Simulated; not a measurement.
The cobalt ion Co4+, 23 electrons, occupied as [Ar] 3d5.

Method: non-relativistic Kohn-Sham, exchange-only PBE, spin-polarised, spherical densities, point nucleus; open shells are filled with parallel spins first; computed with a radial shooting solver on a logarithmic mesh with Libxc functionals.

Energy parts (eV):
total: -37479.187
kinetic: 37479.187
electron-nucleus: -87965.684
Hartree: 14539.572
exchange: -1532.262

Orbitals (lengths in bohr, moments of r in powers of bohr; r(max) is where P^2 peaks; r(90%) holds 90 % of the orbital's charge):
| orbital | occ. | eigenvalue (eV) | <r^4> | r(max) | <r> | r(90%) |
|---|---|---|---|---|---|---|
| 1s down | 1 | -7577.279 | 0.00004807 | 0.03750 | 0.05691 | 0.101 |
| 1s up | 1 | -7577.267 | 0.00004808 | 0.03750 | 0.05691 | 0.101 |
| 2s up | 1 | -945.7729 | 0.01088 | 0.2162 | 0.2590 | 0.401 |
| 2s down | 1 | -942.3298 | 0.01076 | 0.2159 | 0.2584 | 0.400 |
| 2p up | 3 | -829.0001 | 0.008028 | 0.1733 | 0.2266 | 0.371 |
| 2p down | 3 | -826.4464 | 0.007908 | 0.1731 | 0.2259 | 0.369 |
| 3s up | 1 | -161.1850 | 0.7290 | 0.6712 | 0.7674 | 1.14 |
| 3s down | 1 | -153.9263 | 0.7551 | 0.6730 | 0.7725 | 1.15 |
| 3p up | 3 | -125.9710 | 0.9167 | 0.6733 | 0.7929 | 1.21 |
| 3p down | 3 | -118.8278 | 0.9694 | 0.6761 | 0.8012 | 1.23 |
| 3d up | 5 | -67.5709 | 1.851 | 0.6346 | 0.8694 | 1.44 |
| 3d down | 0 | -60.6649 | 2.231 | 0.6447 | 0.9011 | 1.50 |

The highest occupied level is 3d up at -67.571 eV. The spin density at the nucleus is -1.282 e/bohr^3 (1s -0.043, 2s -2.972, 3s 1.733), a Fermi contact field of -67.2 T.

The run behind this took 0.21 s of wall time on one thread (processor not recorded).
